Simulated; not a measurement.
Reactions of `NB[SiH2][SiH3]`.

Computed with an electronic-structure code on PBE0-D4/def2-TZVP structures; ΔE is electronic, products minus reactants. CBS: MP2 limit from def2 TZ/QZ plus the TZ coupled-cluster correction, frozen cores. This one scheme is used for every species. DFT in def2-TZVPP. Each species was taken in one conformer, which may not be the lowest.

| reaction | ωB97X-V (kJ/mol) | MP2/CBS(def2) (kJ/mol) |
| --- | --- | --- |
| `NB[SiH2][SiH3]` + `[OH][AlH2]` → `[AlH2][O]B[SiH2][SiH3]` + NH₃ | 8 | 9 |
| `NB[SiH2][SiH3]` + H₂S → `[SiH3][SiH2]BS` + NH₃ | 42 | 34 |
| `NB[SiH2][SiH3]` + ethylene → `C=C[SiH2]BN` + SiH₄ | 11 | 4 |
| `NB[SiH2][SiH3]` + HCl → `NB[SiH2]Cl` + SiH₄ | -88 | -97 |
| `NB[SiH2][SiH3]` + H₂S → `[SiH3][SiH2]S` + `BN` | -64 | -74 |

**Question.** Give the CCSD(T)/CBS values in the same order. (Estimate.)

**Answer.** Computed: 7, 37, 10, -88, -65 kJ/mol.

Largest T1 diagnostic: 0.016, for `[SiH3][SiH2]BS`.

Wall times of runs on species here: PBE0-D4/def2-TZVP vibrational analysis (10 runs), 1.5 s to 4.3 min each. They ran on 2 to 4 threads of various AMD EPYC and Arm Neoverse processors (where recorded). Some shared hosts; development build.
